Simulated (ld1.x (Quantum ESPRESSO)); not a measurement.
## Logarithmic derivatives: Lu, ultrasoft

* Element: Lu
* Generator: ld1.x (Quantum ESPRESSO) 7.5
* Type: ultrasoft
* Functional: LDA (PZ)
* Relativity: fully relativistic
* Frozen core: [Kr] 4d10 5s2
* Valence charge: 23
* Reference configuration: 4f13 5p6 5d2 6s2 6p0
* Partial waves: 6s (bound): rcut 3.00, rcutus 3.50 bohr; 6s channel at 0.2 Ry: rcut 3.00, rcutus 3.50 bohr; 5p (bound): rcut 1.80, rcutus 2.15 bohr; 6p (bound, empty): rcut 1.80, rcutus 2.15 bohr; 5d (bound): rcut 2.30, rcutus 2.45 bohr; 5d channel at 0.95 Ry: rcut 2.30, rcutus 2.45 bohr; 4f (bound): rcut 0.80, rcutus 1.00 bohr; 4f channel at -0.6 Ry: rcut 0.80, rcutus 1.00 bohr
* Local potential: all-electron potential smoothed inside 3.15 bohr (lloc = -1)
* Core correction: a·sin(br)/r model core inside 0.85 bohr
* Augmentation charge: built from norm-conserving waves at rcut, not smoothed further

Open shells are filled in proportion to 2j + 1 (rel_dist='average').

The phase is arctan(r·u′/u) with u = r·R(r), unwrapped; energies in Ry, scanned from -5 to 5 Ry. A pole is an energy at which the radial function vanishes at the test radius. The pseudo phase is shifted by a multiple of π to meet the all-electron one at the reference energy, and phase errors are pseudo minus all-electron; the curves can meet again beyond the range given. Levels narrower than the energy grid can be missing from the lists of poles.

| channel | radius (bohr) | reference energy (Ry) | poles, all-electron | poles, pseudo | unbroken range about the reference energy with phases within 0.05 rad | phase error 1 Ry above the reference energy (rad) |
| --- | --- | --- | --- | --- | --- | --- |
| s | 3.79 | -0.38 | 0.28, 4.29 | 0.28, 1.93, 4.63 | below 1.5 | +0.000 |
| p1/2 | 3.79 | -0.13 | -2.95, 0.95 | -2.95, 0.87, 1.74 | not even at the reference energy | -0.012 |
| p3/2 | 3.79 | -0.10 | -2.40, 1.18 | -2.40, -0.33, 1.84 | not even at the reference energy | +0.141 |
| d3/2 | 3.79 | -0.24 | -0.07, 2.67 | -0.09, 0.22, 4.03 | below -0.1 | -2.831 |
| d5/2 | 3.79 | -0.21 | -0.01, 2.74 | -0.05, 0.21, 4.05 | below 0.0 | -2.870 |
| f5/2 | 3.79 | -1.31 | 1.97 | 2.00 | below 2.8 | +0.000 |
| f7/2 | 3.79 | -1.19 | 1.98 | 2.02 | below 2.8 | +0.000 |

A Bessel basis up to 400 Ry misses an occupied level by 0.48 Ry, so cutoffs and ghosts were not judged.

Phases in the d5/2 channel:

```
E (Ry)  all-electron  pseudo
 -5.00         1.452   1.452
 -4.74         1.449   1.449
 -4.48         1.445   1.445
 -4.22         1.441   1.441
 -3.96         1.437   1.437
 -3.70         1.432   1.432
 -3.44         1.427   1.427
 -3.18         1.421   1.421
 -2.92         1.414   1.414
 -2.66         1.407   1.407
 -2.40         1.397   1.397
 -2.14         1.387   1.387
 -1.88         1.373   1.373
 -1.62         1.356   1.356
 -1.36         1.334   1.334
 -1.10         1.301   1.301
 -0.84         1.247   1.245
 -0.58         1.123   1.116
 -0.32         0.321   0.296
 -0.06        -1.509  -1.542
  0.20        -1.734  -4.691
  0.46        -1.869  -4.876
  0.72        -2.058  -4.981
  0.98        -2.521  -5.113
  1.24        -3.632  -5.358
  1.50        -4.258  -5.964
  1.76        -4.473  -6.913
  2.02        -4.577  -7.375
  2.28        -4.639  -7.564
  2.54        -4.684  -7.661
  2.80        -4.720  -7.722
  3.06        -4.753  -7.763
  3.32        -4.785  -7.794
  3.58        -4.822  -7.819
  3.84        -4.868  -7.839
  4.10        -4.937  -7.857
  4.36        -5.063  -7.874
  4.62        -5.393  -7.890
  4.88        -6.510  -7.906
```

The run behind this needed 3.1 s of wall time on one thread (processor not recorded).
